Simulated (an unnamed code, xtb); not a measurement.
**C3NiO3: which of two structures lies lower**

Structure a is `[O+]#[C][Ni-3]([C]#[O+])[C]#[O+]`, a singlet and structure b is a singlet given by its coordinates. Both are isolated molecules in the gas phase, relaxed with PBE0-D4/def2-SVP.

a (Å):

```xyz
7

C     0.3103   -1.3000    0.4789
C    -1.4312    0.3577   -1.4621
C     0.6273    1.7711    0.3581
Ni   -0.1646    0.2762   -0.2085
O     0.6139   -2.3073    0.9183
O    -2.2407    0.4100   -2.2633
O     1.1334    2.7263    0.7204
```

b (Å):

```xyz
7

C     0.6277   -1.3318    0.9143
C    -0.9533    0.1752   -1.1227
C     0.8049    2.2245    0.0991
Ni    0.2816    0.2296    0.1238
O     0.7528   -2.3824    1.3361
O    -1.7649    0.0439   -1.9132
O     1.4469    1.6806    0.9074
```

Close contacts (Å): C1–Ni4 1.78, C1–O5 1.14, C2–Ni4 1.76, C2–O6 1.14, C3–Ni4 2.06, C3–O7 1.17, Ni4–O7 2.02.

Q: Estimate E(b) − E(a) at the level CCSD(T)/def2-SVP + ΔMP2/def2-TZVPP.

A: Calculated at CCSD(T)/def2-SVP + ΔMP2/def2-TZVPP: E(b) − E(a) = +114.2 kJ/mol, so structure a lies lower.

The same difference at several levels:

```
                             level          geometry  E(b) − E(a) (kJ/mol)  departure from the last row (kJ/mol)  job, with rough time for the two
                          GFN2-xTB          GFN2-xTB                   +31.5                                 −82.8                      optimisation
                         HF/STO-3G          GFN2-xTB                  +238.8                                +124.5               single point, 3.3 s
                r2SCAN-D4/def2-SVP          GFN2-xTB                  +130.2                                 +16.0               single point, 3.8 s
                  PBE0-D4/def2-SVP  PBE0-D4/def2-SVP                  +109.0                                  −5.2                optimisation, 29 s
                       HF/def2-SVP  PBE0-D4/def2-SVP                   +91.7                                 −22.5           part of the CCSD(T) run
                      MP2/def2-SVP  PBE0-D4/def2-SVP                  +137.8                                 +23.5           part of the CCSD(T) run
                  CCSD(T)/def2-SVP  PBE0-D4/def2-SVP                  +104.6                                  −9.7                      single point
CCSD(T)/def2-SVP + ΔMP2/def2-TZVPP  PBE0-D4/def2-SVP                  +114.2                                                      single point, 84 s
```

None of the levels shown reverses the order. The largest departure from CCSD(T)/def2-SVP + ΔMP2/def2-TZVPP is that of HF/STO-3G, 124.5 kJ/mol. A small imaginary or near-zero mode remains, so no thermal terms are given. The last row adds to CCSD(T) the change of the MP2 difference between the two basis sets, here +9.7 kJ/mol.

The T1 diagnostic of structures a and b is large, so the coupled-cluster value is less sure. The correlated steps freeze 11 core orbitals. Programs: unnamed code, xtb 6.7.1; the last row on 2 threads of Intel(R) Xeon(R) 6975P-C (Granite Rapids) on a shared host.
